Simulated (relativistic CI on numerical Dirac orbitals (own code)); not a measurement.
## One change at a time: Db XXVIII

Base calculation: Dirac-Coulomb-Breit CI, orbitals from a KLI potential per configuration, model QED (radiative potential, 1s self-energy scaled to tabulated hydrogen-like ionisation energies), unscaled Slater integrals.

CI space (outside the closed core [Kr] 4d10 4f14): 5s²5p⁶5d¹⁰, 5s²5p⁶5d⁹5f, 5s²5p⁶5d⁹6s, 5s²5p⁶5d⁹5g, 5s²5p⁵5d¹⁰5f, 5s²5p⁶5d⁹6p, 5s²5p⁵5d¹⁰5g, 5s5p⁶5d¹⁰5f, 5s²5p⁶5d⁹6d, 5s²5p⁵5d¹⁰6s, 5s²5p⁶5d⁹7s, 5s²5p⁶5d⁹6f, 5s5p⁶5d¹⁰5g, 5s²5p⁵5d¹⁰6p, 5s²5p⁶5d⁹7p, 5s²5p⁶5d⁹6g, 5s²5p⁶5d⁹7d, 5p⁶5d¹⁰5f², 5p⁶5d⁹5f³, 5p⁶5d⁹5f²6s, 5p⁶5d⁹5f²5g, 5p⁵5d¹⁰5f³, 5p⁶5d⁹5f²6p, 5p⁵5d¹⁰5f²5g. Double excitations out of closed p, d and f shells are left out; levels of such configurations are missing from the list, as are those of other unlisted configurations, and high levels can miss mixing partners. These lack a partner that the ground configuration has and come out too high: 5s²5p⁶5d⁹6d, 5s²5p⁵5d¹⁰6s, 5s²5p⁶5d⁹7s, 5s²5p⁶5d⁹6f, 5s²5p⁵5d¹⁰6p.

Variants: (1) valence Slater integrals scaled by 0.9; (2) non-relativistic limit; (3) only the first 3 configurations. Shifts of the energy above 5s²5p⁶5d¹⁰ ¹S0, in cm⁻¹, for the lowest level and the first level of each name with at least 55 % of one term (blank where a level changes its place among those of its configuration and J or its character, or is not in the variant):

```tsv
Level	Base	Δ(1)	Δ(2)	Δ(3)
5s²5p⁶5d¹⁰ ¹S0	0	0	0	0
5s²5p⁶5d⁹5f ³P°0	1327384	+6100	-666	-930
5s²5p⁶5d⁹5f ³P°1	1344587	+4892	-17869	-866
5s²5p⁶5d⁹5f ³H°5	1368764	+2138	-12944	+764
5s²5p⁶5d⁹5f ³F°3	1387691	+361	-8691	-187
5s²5p⁶5d⁹5f ³H°6	1400114	+3217	-44294	+1242
5s²5p⁶5d⁹5f ³F°4	1429355	+227	-50355	-131
5s²5p⁶5d⁹6s ³D3	1438979	+738	+697918	+539
5s²5p⁶5d⁹5f ³G°5	1440192	-895		-346
5s²5p⁶5d⁹6s ¹D2	1449054	-204		+1072
5s²5p⁶5d⁹5f ³D°1	1480235	+104	-99512	-513
5s²5p⁶5d⁹5f ³H°4	1555319	+2327		+381
5s²5p⁶5d⁹5f ³G°3	1597311	-1712	-197053	-564
5s²5p⁶5d⁹6s ³D1	1632286	+656	+504611	+632
5s²5p⁶5d⁹6s ³D2	1639497	-147		+346
5s²5p⁶5d⁹5f ¹P°1	1827376	-29151	-104424	+11074
5s²5p⁶5d⁹6p ³F°2	1975911	+1180	+430112	
5s²5p⁶5d⁹6p ³F°4	2225782	+472	+180241	
5s²5p⁶5d⁹6p ¹P°1	2232166	+129	+189541	
5s²5p⁶5d⁹6p ³D°3	2245025	-1475		
5s²5p⁶5d⁹6p ³P°0	2405080	+1984	-15718	
5s²5p⁵5d¹⁰5f ³G5	2784618	+6069	-270649
```

At this charge energies of transitions that change n are usually good to better than 1 %, and those within a shell (Δn = 0) to a few per cent.

Ionisation energy from the two ground configurations alone: base 837.331 eV. The NIST ASD value (theoretical) is 838 eV.

LS names give the leading component of a level, which can be under half, so a name can repeat, a term be missing and a line seem to break the LS rules.

Run times: 4 timed runs behind this needed 0.4 to 4.1 s of wall time each, on one thread of AMD EPYC 9R45 (Zen 5) or Arm Neoverse N1. The hosts were shared with other jobs, which can slow a run.
